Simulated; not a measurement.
`C=C([SiH3])S` + `OBF` → `FBO[SiH3]` + `C=CS`  (ligand exchange at the Si–C bond)

Isolated molecules relaxed with PBE0-D4/def2-TZVP; ΔE leaves out vibrations. CCSD(T)/CBS is the MP2 limit (def2-TZVPP, def2-QZVPP) plus CCSD(T) − MP2 in def2-TZVPP, frozen cores. This one scheme is used for every species. Each species was taken in one conformer, which may not be the lowest.

```tsv
level	ΔE (eV)
HF/def2-TZVPP	-1.12
HF/def2-QZVPP	-1.14
```

(1) What does CCSD(T)/CBS give? (Estimate.)

Largest T1 diagnostic among the species: 0.013.

Results:

(1) The calculation gave: -0.84 eV. The listed levels differ from it by -0.28, -0.30 eV.

Leaving LDA and LC-ωPBE aside and taking each functional with its dispersion term where it has one, the values, not all of them listed here, spread over 0.27 eV, from BHLYP-D4 to revPBE-D4. LDA lies +0.04 eV from PBE without D4. At CCSD(T), def2-SVP lies +0.12 eV from the extrapolated value and def2-TZVPP +0.00 eV.

CCSD(T)/CBS has its own doubt, a few kJ/mol and more with outer-core shells, so smaller differences from it don't rank the levels.

Wall times of runs on species here (5 to 10 atoms): revPBE-D4/def2-TZVPP single point (4 runs), 0.55 to 3.4 s each; CCSD(T)/def2-QZVPP single point (2 runs), 80 s to 5.6 min each. They ran on 2 to 4 threads of various AMD EPYC, Arm Neoverse and Intel Xeon processors (where recorded). Some hosts were shared, and the program was a development build.
